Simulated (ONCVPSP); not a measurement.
**Lu (Z = 71): ONCV pseudisation with PBE, scalar-relativistic reference atom.**

| Item | Value |
| --- | --- |
| Element | lutetium (Lu) |
| Generator | ONCVPSP 4.0.1 |
| Type | optimised norm-conserving Vanderbilt (ONCV) |
| Functional | PBE |
| Relativity | scalar-relativistic |
| Frozen core | [Kr] |
| Valence charge | 35 |
| Reference configuration | 4d10 4f14 5s2 5p6 5d1 6s2 |
| Partial waves | 5s+6s: rc 1.50 bohr, ncon 4, nbas 8, qcut 6.5 1/bohr, 2 projectors; 5p: rc 1.65 bohr, ncon 4, nbas 8, qcut 6.6 1/bohr, 2 projectors, debl 3.7 Ha; 4d+5d: rc 1.05 bohr, ncon 3, nbas 8, qcut 13.9 1/bohr, 2 projectors; 4f: rc 0.75 bohr, ncon 5, nbas 9, qcut 20.9 1/bohr, 1 projector |
| Local potential | polynomial inside 0.55 bohr (lpopt 5, dvloc0 3 Ha) |
| Core correction | Teter function, fcfact 4.5, rcfact 1.6 |

Calculated quality:

```json
{
 "Cutoffs needed": "217 Ha and 544 Ha (the cutoffs (Ha) at which the residual kinetic energy of the hardest occupied pseudo-wave falls to 1 and 0.1 mHa per electron)",
 "Ghost test": "ghosts flagged at negative energy: s at -1127.6 eV, p at -379.5 eV; GHOST(+) flagged for s at 180.9 eV; a true bound ghost makes a file unfit for plane-wave use",
 "Configuration tests": "1 of 4 tests not solved or not reliable",
 "rms error of d²Exc/dni dnj": "2.92 mHa without and 1.18 mHa with the model core"
}
```

Generation and tests took about 11 s on one core of a shared server CPU.
